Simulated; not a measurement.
Cost and result for the atomization energy of CH6AlBSi (`C[SiH]1[BH][AlH]1`) (10 atoms, 10 bonds).

```xyz
10

C    -1.1078   -0.7390    0.0220
Si    0.5793   -0.4369    0.8571
B     1.4294    1.1905    0.5798
Al    0.4895    1.2136   -1.1591
H    -1.1574   -1.7431   -0.4046
H    -1.8909   -0.6477    0.7801
H    -1.4193   -0.0445   -0.7762
H     0.8386   -1.6185    1.7315
H     2.4696    1.6354    0.9434
H    -0.2309    1.1902   -2.5740
```

Total charge 0; spin multiplicity 1. The structure was optimised at the PBE0-D4/def2-TZVP level. Program: an electronic-structure code. All runs use 2 threads of an Arm Neoverse V1 on a shared host. Times are those of one run each, without the atoms' runs, and a repeat can differ threefold. Electronic energies, without spin–orbit coupling; frozen cores. CCSD(T)/CBS adds CCSD(T) − MP2 in def2-TZVPP to the MP2 limit, and its time is that of the two runs behind it. T1 = 0.014. HSE06 is the plane-wave form, built on full-range PBE exchange.

CCSD(T)/CBS is a level of theory with its own doubt, some kJ/mol a heavy atom from the limit and from the frozen cores, so smaller differences don't rank the functionals.

| level | functions | wall time | atomization (kJ/mol) | difference from CCSD(T)/CBS | per bond |
| --- | --- | --- | --- | --- | --- |
| revPBE-D4/def2-TZVPP | 230 | 3.3 s | 3128.7 | -10.4 | -1.0 |
| CCSD(T)/def2-SVP | 94 | 3.4 s | 2970.4 | -168.7 | -16.9 |
| PBE-D4/def2-TZVPP (with forces) | 230 | 4.3 s | 3192.5 | 53.4 | 5.3 |
| PBE0-D4/def2-TZVPP | 230 | 4.9 s | 3160.0 | 20.9 | 2.1 |
| HSE06-D4/def2-TZVPP | 230 | 5.5 s | 3162.3 | 23.2 | 2.3 |
| CAM-B3LYP-D4/def2-TZVPP | 230 | 6 s | 3137.2 | -1.9 | -0.2 |
| r2SCANh-D4/def2-TZVPP | 230 | 9 s | 3169.0 | 29.9 | 3.0 |
| B2PLYP/def2-TZVPP | 230 | 9.5 s | 3102.8 | -36.3 | -3.6 |
| B97M-V/def2-TZVPP | 230 | 16 s | 3206.1 | 67.0 | 6.7 |
| ωB97M-V/def2-TZVPP (with forces) | 230 | 21 s | 3155.1 | 16.0 | 1.6 |
| MP2/def2-QZVPP | 434 | 33 s | 3132.4 | -6.7 | -0.7 |
| CCSD(T)/def2-TZVPP | 230 | 88 s | 3065.2 | -73.9 | -7.4 |
| CCSD(T)/CBS(def2) | – | 2 min | 3139.1 | 0.0 | 0.0 |

From PBE to PBE0 (25 % exact exchange), in def2-TZVPP and without D4, the atomization energy moves by −29.2 kJ/mol: exact exchange takes away binding that semilocal exchange gives to molecules. At CCSD(T), def2-SVP lies −168.7 kJ/mol from the extrapolated value and def2-TZVPP −73.9 kJ/mol: correlation converges slowly with the basis, and small sets miss more of it in the bonded molecule than in its fragments. The D4 term adds +34.5 kJ/mol with B3LYP and +17.9 kJ/mol with PBE0; it sums over pairs of atoms, weighted by their polarisabilities, and B3LYP, whose exchange is more repulsive, gets the larger term.

B3LYP here is the variant with VWN-RPA as its local correlation; programs differ in this.
